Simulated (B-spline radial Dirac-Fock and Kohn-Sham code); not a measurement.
Electron momentum distribution of Pa⁴⁺: Compton profiles

System: the Pa⁴⁺ ion, 1s2 2s2 2p6 3s2 3p6 3d10 4s2 4p6 4d10 4f14 5s2 5p6 5d10 5f1 6s2 6p6, inside a Watson sphere of charge -4 and radius 2.7 Å (a model of the Madelung potential; inside it an electron's potential energy is raised by 21.3 eV).

Input of the calculation (task.json; shells as n, l, electrons):

```json
{"items": [{
  "Z": 91,
  "q": 4,
  "cfg": [[1, 0, 2], [2, 0, 2], [2, 1, 6], [3, 0, 2], [3, 1, 6], [3, 2, 10], [4, 0, 2], [4, 1, 6], [4, 2, 10], [4, 3, 14], [5, 0, 2], [5, 1, 6], [5, 2, 10], [5, 3, 1], [6, 0, 2], [6, 1, 6]],
  "A": 231,
  "rrms": 5.6995,
  "watson": [-4, 2.7],
  "do": ["scatter"],
  "s": [0.0, 0.05, 0.1, 0.15, 0.2, 0.25, 0.3, 0.35, 0.4, 0.45, 0.5, 0.6, 0.7, 0.8, 0.9, 1.0, 1.1, 1.2, 1.4, 1.6, 1.8, 2.0, 2.5, 3.0, 3.5, 4.0, 5.0, 6.0],
  "pz": [0, 0.1, 0.2, 0.3, 0.4, 0.5, 0.6, 0.8, 1.0, 1.2, 1.4, 1.6, 1.8, 2.0, 2.5, 3.0, 4.0, 5.0, 7.0, 10.0, 15.0, 20.0, 30.0, 40.0, 60.0, 100.0],
  "hv_scatter": [2000, 8047.8, 10000, 17479.3, 20000, 30000, 200000, 1000000]
}]}
```

Launch: `python xray_run.py task.json out`

Calculated with a radial B-spline solver, using the impulse approximation on configuration-average Dirac-Fock orbitals. pz is in atomic units of momentum; subshell profiles are per electron, for a selection of subshells; open shells are spread over both j values by their weights.

```tsv
pz	J total	J 3s1/2	J 4f7/2	J 5d5/2	J 6p3/2
0	9.472	0.0593	0.0489	0.153	0.416
0.1	9.453	0.0593	0.0489	0.153	0.416
0.2	9.393	0.0593	0.0489	0.153	0.415
0.3	9.288	0.0592	0.0489	0.153	0.412
0.4	9.133	0.0592	0.0489	0.152	0.404
0.5	8.926	0.0591	0.0489	0.152	0.389
0.6	8.669	0.0590	0.0489	0.152	0.367
0.8	8.042	0.0587	0.0489	0.152	0.301
1	7.355	0.0583	0.0489	0.151	0.221
1.2	6.717	0.0579	0.0489	0.150	0.145
1.4	6.189	0.0574	0.0489	0.147	0.0876
1.6	5.776	0.0568	0.0489	0.142	0.0516
1.8	5.447	0.0561	0.0489	0.136	0.0331
2	5.166	0.0554	0.0489	0.127	0.0258
2.5	4.510	0.0533	0.0488	0.101	0.0237
3	3.871	0.0508	0.0487	0.0718	0.0200
4	2.913	0.0451	0.0479	0.0277	0.00703
5	2.407	0.0387	0.0458	0.00977	0.00253
7	1.784	0.0261	0.0375	0.00575	0.00197
10	1.070	0.0123	0.0216	0.00312	0.000437
15	0.5279	0.00484	0.00616	0.000464	0.000211
20	0.3021	0.00452	0.00159	0.000385	8.60e-05
30	0.1214	0.00223	0.000121	0.000161	1.51e-05
40	0.05827	0.000546	1.27e-05	4.13e-05	1.31e-05
60	0.01911	0.000142	< 1e-6	3.03e-06	3.85e-06
100	0.004483	8.30e-05	< 1e-6	< 1e-6	< 1e-6
```

J(0) = 9.472. The 6p3/2 subshell gives the largest part, 18 %.

Mean momentum ⟨p⟩ by subshell (a.u.): 1s1/2 109, 2s1/2 38.8, 2p1/2 50.3, 2p3/2 40.8, 3s1/2 19.2, 3p1/2 22.9, 3p3/2 20.0, 3d3/2 24.1, 3d5/2 23.2, 4s1/2 10.3, 4p1/2 11.6, 4p3/2 10.4, 4d3/2 11.6, 4d5/2 11.3, 4f5/2 12.3, 4f7/2 12.1, 5s1/2 5.05, 5p1/2 5.43, 5p3/2 4.89, 5d3/2 4.94, 5d5/2 4.77, 5f5/2 3.67, 5f7/2 3.61, 6s1/2 2.21, 6p1/2 2.28, 6p3/2 2.03.
